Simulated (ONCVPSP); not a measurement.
**Logarithmic derivatives: As, ONCV**

```json
{
  "Element": "As (Z = 33)",
  "Generator": "ONCVPSP 4.0.1",
  "Type": "optimised norm-conserving Vanderbilt (ONCV)",
  "Functional": "PBE",
  "Relativity": "scalar-relativistic",
  "Frozen core": "[Ar] 3d10",
  "Valence charge": "5",
  "Reference configuration": "4s1.5 4p3.5",
  "Partial waves": "4s: rc 1.70 bohr, ncon 5, nbas 9, qcut 3.5 1/bohr, 2 projectors, debl 1 Ha; 4p: rc 1.80 bohr, ncon 5, nbas 10, qcut 5.3 1/bohr, 3 projectors, debl 1.6 Ha; d scattering state at 0.25 Ha: rc 1.45 bohr, ncon 4, nbas 9, qcut 7.8 1/bohr, 2 projectors, debl 2.9 Ha",
  "Local potential": "polynomial inside 1.20 bohr (lpopt 5, dvloc0 1 Ha)",
  "Core correction": "Teter function, fcfact 5.5, rcfact 1.3"
}
```

The phase is arctan(r·R′/R) of the radial function R(r), unwrapped; energies in Ha, scanned from -2 to 5 Ha. A pole is an energy at which the radial function vanishes at the test radius. The pseudo phase is shifted by a multiple of π to meet the all-electron one at the reference energy, and phase errors are pseudo minus all-electron; the curves can meet again beyond the range given. Levels narrower than the energy grid can be missing from the lists of poles.

| channel | radius (bohr) | reference energy (Ha) | poles, all-electron | poles, pseudo | unbroken range about the reference energy with phases within 0.05 rad | phase error 1 Ha above the reference energy (rad) |
| --- | --- | --- | --- | --- | --- | --- |
| s | 1.72 | -0.55 | 1.78 | 1.77, 3.25 | below 2.9 | +0.000 |
| p | 1.83 | -0.20 | 2.13 | 2.13 | the whole range | +0.000 |
| d | 1.47 | 0.25 | -1.31 | -0.86 | above -0.5 | +0.018 |

Note: ghosts flagged at negative energy: p at -84.3 eV, d at -26.5 eV; GHOST(+) flagged for s at 81.6 eV. A true bound ghost makes a file unfit for plane-wave use.

Phases in the d channel:

```
E (Ha)  all-electron  pseudo
 -1.98         0.484   1.116
 -1.62        -1.042   1.010
 -1.26        -1.612   0.620
 -0.90        -1.794  -1.484
 -0.54        -1.911  -1.863
 -0.18        -2.018  -2.010
  0.18        -2.144  -2.144
  0.54        -2.313  -2.311
  0.90        -2.562  -2.553
  1.26        -2.929  -2.910
  1.62        -3.377  -3.357
  1.98        -3.772  -3.760
  2.34        -4.045  -4.041
  2.70        -4.223  -4.222
  3.06        -4.343  -4.343
  3.42        -4.428  -4.427
  3.78        -4.491  -4.489
  4.14        -4.540  -4.537
  4.50        -4.580  -4.575
  4.86        -4.614  -4.606
```

Cost: the ONCVPSP run behind this took 4.4 s (wall time) on one thread (processor not recorded).
